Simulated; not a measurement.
Reaction (substitution at a C–C bond): `CC(C)N[SiH3]` + NH₃ → `CC(N)N[SiH3]` + CH₄

Calculated with an electronic-structure code (gas phase, PBE0-D4/def2-TZVP geometries, no zero-point term in ΔE). CCSD(T)/CBS adds triple-zeta CCSD(T) − MP2 to the extrapolated MP2 energy (def2 sets, frozen cores). This one scheme is used for every species. One conformer a species, not always the lowest.

```tsv
species	CCSD(T)/CBS(def2) energy (Eh)
`CC(C)N[SiH3]`	-464.57848
NH₃	-56.50880
`CC(N)N[SiH3]`	-480.62073
CH₄	-40.46206
```

(1) Work out ΔE.

Largest T1 diagnostic among the species: 0.010.

Results:

(1) ΔE = (-480.62073) + (-40.46206) − (-464.57848) − (-56.50880) = 0.00449 Eh = +11.8 kJ/mol.

In def2-TZVPP, CCSD(T) changes the Hartree–Fock value by +7.1 kJ/mol (the triples alone add −0.1 kJ/mol) and MP2 changes it by +9.4 kJ/mol. The D4 term adds +3.0 kJ/mol with B3LYP and +1.6 kJ/mol with PBE0; it sums over pairs of atoms, weighted by their polarisabilities, and B3LYP, whose exchange is more repulsive, gets the larger term.

B3LYP here is the variant with VWN-RPA as its local correlation; programs differ in this.

Wall-clock times of runs on species here: CCSD(T)/def2-TZVPP single point (4 runs), 0.55 s to 18 min each. They ran on 2 to 4 threads of various AMD EPYC, Arm Neoverse and Intel Xeon processors (where recorded). Some shared hosts; development build.
